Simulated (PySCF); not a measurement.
C4H6F2, SMILES CC(C)=C(F)F. Atoms are numbered in the order given.

```xyz
12

C      0.0000     1.2856    -1.4013
C      0.0000     0.0000    -0.6347
C      0.0000    -1.2856    -1.4013
C      0.0000     0.0000     0.6961
F      0.0000    -1.0782     1.4530
F      0.0000     1.0782     1.4530
H      0.8856     1.3476    -2.0558
H      0.0000     2.1630    -0.7419
H     -0.8856     1.3476    -2.0558
H      0.0000    -2.1630    -0.7419
H     -0.8856    -1.3476    -2.0558
H      0.8856    -1.3476    -2.0558
```

Coordinates come from a PBE0-D3(BJ)/def2-SVP optimisation.

Two levels are set side by side: PBE/pcSseg-1 (PySCF) and PBE0/pcSseg-1 (PySCF). GIAO shifts against CFCl3 (¹⁹F), TMS (¹H), TMS (¹³C) at the same level; non-relativistic, no solvent, atoms listed together averaged. Differences are taken from unrounded values.

| quantity | PBE0 |
|---|---|
| δ(¹³C) of C1, C3 (ppm) | 17.8 |
| δ(¹³C) of C2 (ppm) | 86.9 |
| δ(¹³C) of C4 (ppm) | 163.6 |
| δ(¹⁹F) of F5, F6 (ppm) | -105.2 |

Task: What does PBE give, and how far is it from PBE0? (The exact figures need the calculation; the answer reports its results.)

Result: 
```csv
quantity,PBE,PBE minus PBE0
"δ(¹³C) of C1, C3 (ppm)",18.6,0.9
δ(¹³C) of C2 (ppm),84.6,-2.3
δ(¹³C) of C4 (ppm),164.0,0.4
"δ(¹⁹F) of F5, F6 (ppm)",-119.4,-14.2
```

Rough cost on one machine, each run with all the roots and properties that it gave: PBE0 against PBE within a factor of 2.
